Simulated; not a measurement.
Several settings on one geometry of Mo2(O2CCF3)4 (Mo2C8O8F12) (that of the charge 0 singlet, PBE-D4/def2-SVP). The program on 2 threads of AMD EPYC 7R13 on a shared host and a share (18 GiB) of an NVIDIA H100 80GB HBM3; times are rough.

```xyz
30

Mo    0.9818   -0.0291   -0.3914
Mo   -0.9831    0.1005    0.3706
O     1.6071    1.5944    0.7595
C     0.7257    2.1350    1.5065
C     1.1568    3.2884    2.4288
F     1.5453    2.7776    3.6178
F     2.1848    3.9644    1.8967
F     0.1372    4.1338    2.6389
O    -0.4832    1.7323    1.5693
O     0.5287    1.2614   -1.9659
C    -0.6657    1.7074   -2.0101
C    -1.0625    2.6124   -3.1893
F    -2.0479    3.4495   -2.8345
F    -0.0105    3.3276   -3.6132
F    -1.4983    1.8405   -4.2089
O    -1.5614    1.3989   -1.1558
O     0.4832   -1.6651   -1.5855
C    -0.7246   -2.0704   -1.5199
C    -1.1201   -3.3177   -2.3291
F    -0.3896   -3.4075   -3.4498
F    -2.4202   -3.2800   -2.6544
F    -0.8950   -4.4177   -1.5780
O    -1.6066   -1.5272   -0.7754
O     1.5607   -1.3261    1.1368
C     0.6664   -1.6308    1.9937
C     1.0277   -2.6320    3.1046
F     2.3365   -2.5751    3.3886
F     0.3254   -2.3766    4.2183
F     0.7307   -3.8810    2.6845
O    -0.5291   -1.1881    1.9468
```

Totals from different functionals, basis sets or treatments of relativity can't be compared as stabilities.

In the def2 sets Mo takes a core potential; there is no spin–orbit coupling. Correlated methods freeze 28 core orbitals; core or outer-core shells of Mo are correlated, in sets that lack core-valence functions.

The spins typed aren't always the lowest for that charge.

Task: Give the basis size and estimate the energy, ⟨S²⟩, dipole and time of these runs.

```
run                    method  charge    state                                                                                            further keys
  1    RKS B2PLYP/def2-mTZVPP       0  singlet  fitting: {mean_field: def2-universal-jkfit}; scf: {omitted_lower_state_checks: [starts]}; forces asked
  2  RKS CAM-B3LYP/def2-mTZVP       0  singlet  fitting: {mean_field: def2-universal-jkfit}; scf: {omitted_lower_state_checks: [starts]}; forces asked
  3       UKS PBE0/def2-TZVPP       0  triplet                fitting: {mean_field: def2-universal-jkfit}; scf: {omitted_lower_state_checks: [starts]}
```

Result: 
```
run  functions  energy (Eh)  ⟨S²⟩  dipole (D)  wall time
  1        698   -2240.6948     –        0.30       29 s
  2        638   -2241.6497     –        0.33       18 s
  3        980   -2240.3038  2.00           –       19 s
```

At RKS B2PLYP/def2-mTZVPP the restricted singlet is unstable: a solution with broken spin symmetry lies lower. The restricted singlet is unstable towards broken spin symmetry in Hartree–Fock (as tested in another run); at RKS CAM-B3LYP/def2-mTZVP this wasn't settled.
